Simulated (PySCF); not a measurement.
**NoH2 at several levels of theory**

Computed with PySCF 2.14.0 (density fitting, no spin-orbit coupling) at the geometry relaxed with PBE0:

```xyz
3
NoH2 (singlet)
No    0.0000    0.0000   -0.1437
H     1.6661    0.0000    1.0078
H    -1.6661    0.0000    1.0078
```

| level | basis | state | HOMO (eV) | gap (eV) | charge on No1 (e) | population of f-type functions on No1 (core shells left out) | dipole about the centre of mass (D) | largest force component (eV/Å) |
| --- | --- | --- | --- | --- | --- | --- | --- | --- |
| PBE0 | No Stuttgart RSC 1997 with ECP60, H def2-SVP | singlet | -5.44 | 4.19 | 0.81 | 13.97 | 5.56 | 0.00 |
| BP86 | the same | singlet | -4.33 | 2.30 | 0.71 | 13.95 | 5.04 | 0.04 |
| HF | the same | singlet | -7.96 | 7.86 | 1.05 | 14.00 | 6.60 | 0.40 |

Charges are Mulliken's, which hang on the basis. The relaxation used the grid (50, 194), these runs (75, 302) or, all-electron (x2c bases, spin-free X2C Hamiltonian), (99, 590).

Problem. What does PBE0 with No Stuttgart RSC 1997 with ECP60, H def2-TZVP give here?

Solution. state singlet, HOMO (eV) -5.55, gap (eV) 4.17, charge on No1 (e) 0.85, population of f-type functions on No1 (core shells left out) 13.97, dipole about the centre of mass (D) 5.72, largest force component (eV/Å) 0.03. Time: 14 s on 2 threads of Intel(R) Xeon(R) Platinum 8488C (Sapphire Rapids), on a shared host, from free ions and atoms.

In the first row's basis the gap widens with exact exchange: 2.3 eV for BP86 (none); 4.2 eV for PBE0 (a fixed share); 7.9 eV for Hartree–Fock (rising or full at long range).

No other spin state of this charge was computed.
